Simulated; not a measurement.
The gradient vanishes at this geometry of [MoH5]+.

```xyz
6

Mo    -0.3157     0.0000     0.0000
H      0.6348     0.0000     1.3381
H      0.6348     0.0000    -1.3381
H      1.3022     0.0000     0.0000
H     -1.1281     1.4546     0.0000
H     -1.1281    -1.4546     0.0000
```
Charge +1, spin multiplicity 1.

### Question
Is this stationary point a minimum or a saddle point for MP2/def2-TZVP with def2 ECPs, restricted, no frozen orbitals? Give the evidence from the Hessian.

### Answer
First-order saddle, 235i cm⁻¹. Vibrational wavenumbers (cm⁻¹): 235i, 273, 393, 830, 922, 1060, 1061, 2046, 2084, 2143, 2153, 2182. The lowest imaginary mode moves mainly H6, H5. Stepping along it and relaxing lowers the energy by 24.3 kcal/mol: the bonds are kept, in a shape that is five-coordinate with largest angles of 109° and 109° (that point against this one: sorted bond angles differing by up to 52°), and the point group is then C4v (first-order saddle, 479i cm⁻¹). Further pushes lead 2.26 kcal/mol lower still, to a minimum (same bonds, five-coordinate with largest angles of 109° and 109°; Cs).
